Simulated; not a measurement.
One change: `F/C=C\CF` becomes `F/C=[CH]\[GeH2][F]`.

PBE0-D4/def2-TZVP geometries, multiplicity 1. Each molecule was computed in one conformer, which needn't be the lowest.

Scalar relativity is left out up to krypton.

```
                             property  `F/C=C\CF`
   LUMO energy (PBE0/def2-TZVPP) / eV       -0.13
HOMO energy (ωB97M-V/def2-TZVPP) / eV      -10.15
  LUMO energy (B3LYP/def2-TZVPP) / eV       -0.41
LUMO energy (ωB97M-V/def2-TZVPP) / eV        2.03
  HOMO–LUMO gap (PBE/def2-TZVPP) / eV        5.44
HOMO–LUMO gap (B3LYP/def2-TZVPP) / eV        7.26
```

Q: Give the same properties after the change, and the shifts. (Best estimate.)

A: the program gave:
```
                             property  `F/C=[CH]\[GeH2][F]`  shift
   LUMO energy (PBE0/def2-TZVPP) / eV                 -0.56  -0.43
HOMO energy (ωB97M-V/def2-TZVPP) / eV                -10.35  -0.20
  LUMO energy (B3LYP/def2-TZVPP) / eV                 -0.81  -0.40
LUMO energy (ωB97M-V/def2-TZVPP) / eV                  1.56  -0.47
  HOMO–LUMO gap (PBE/def2-TZVPP) / eV                  5.33  -0.11
HOMO–LUMO gap (B3LYP/def2-TZVPP) / eV                  7.08  -0.18
```

With PBE0 the HOMO falls by 0.23 eV and the LUMO falls by 0.43 eV, so the gap narrows by about 0.20 eV. PBE moves the HOMO by -0.25 eV and ωB97M-V by -0.20 eV.

B3LYP here is the variant with VWN-RPA as its local correlation; programs differ in this.

Positive LUMOs are unbound, so they and the gaps depend on the basis.

Wall-clock times of runs on species here (9 atoms): PBE0-D4/def2-TZVPP single point (2 runs), 3.3 to 3.8 s each on 2 to 4 threads; B97M-V/def2-TZVPP single point, 12 s on 2 threads; PBE0-D4/def2-TZVP relaxation (2 runs), 64 s to 3.6 min each on 2 to 4 threads; PBE0-D4/def2-TZVP vibrational analysis, 3.1 min on 2 threads. The processor was Arm Neoverse V1 (where recorded). Some hosts were shared with other jobs. The program was a development build.
